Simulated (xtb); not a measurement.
Input for xtb:
```
$ xtb mol.xyz --gfn 2 --chrg -1 --opt vtight --json

# file mol.xyz
3

O      0.25018381     1.02750657    -0.15190397
O      0.26123013    -0.39991346    -0.16412709
H     -0.58350009    -0.58159316     0.37856319
```

Predict the HOMO-LUMO gap from GFN2-xTB (xtb).

6.54 eV

What is the computed total energy at the end of the optimisation (GFN2-xTB)?

-8.7093 Eh
